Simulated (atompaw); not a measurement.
## PBE PAW (atompaw) dataset for nobelium, scalar-relativistic all-electron reference.

Input for atompaw 4.2.0.5:

```
No 102
GGA-PBE scalarrelativistic loggrid 2001 logderivrange -7 5 301
7 7 6 5 0 0
7 0 1.5
7 1 0
6 2 0
0 0 0
c
c
c
c
c
v
v
c
c
c
c
v
v
c
c
c
v
c
c
2
3.00 2.40 2.00 2.35
n
n
y
2.1
n
custom polynom gramschmidtortho gaussian
3 0.5 troulliermartins
2.20
2.05
1.70
3.00
3.00
3.00
PWSCFOUT
UPFDX 0.0125d0 UPFXMIN -7.d0 UPFZMESH 102.d0
END
```

Command:

```bash
atompaw < No.input > No.log
```

Output (summary file):

```
[... start of the log left out ...]
   Valence                  :    -1197.15139189499246

 PAW parameters:
       lmax =            2
         rc =    3.0006754969627507
        irc =         1531
   rc_shape =    2.4164090684617201
    rc_vloc =    2.0010443508150799
    rc_core =    2.3662953656570829
   Vloc: Norm-conserving Troullier-Martins with l= 3;e=   5.0000E-01
   Projector type: polynomial pseudization + Gram-Schmidt ortho.
   Gaussian compensation charge shape with gausstol =   1.0000E-04

 Number of basis functions     6
 No.   n  nodes  l      Energy         Cp coeff         Occ
  1    6    5    0   -0.4952224E+01  0.1000000E+01  0.2000000E+01
  2    7    6    0   -0.5038481E+00 -0.3153272E+01  0.1500000E+01
  3    6    4    1   -0.2129114E+01  0.1000000E+01  0.6000000E+01
  4    7    5    1   -0.2092570E+00 -0.1240227E+01  0.0000000E+00
  5    6    3    2   -0.2145809E+00  0.1000000E+01  0.0000000E+00
  6  999    4    2    0.2100000E+01 -0.7582619E-01  0.0000000E+00

 Eigenvalues of overlap operator (in the basis of projectors):
    1       -2.30713330E+02
    2       -5.30983671E+00
    3        1.02938291E+00
    4        1.10327055E+00
    5        4.32693114E+01
    6        5.29872729E+02

The overlap operator has at least one negative eigenvalue!
It might be not positive definite...
Program is stopping.
This probably means that your projectors are too similar
or that your PAW basis is incomplete.
Advice: try to change your input parameters (f.i. : reference energies).
```

The run stopped because the overlap operator built from these waves and projectors is not positive definite.

The run took about 10 s on one core of a shared server CPU.
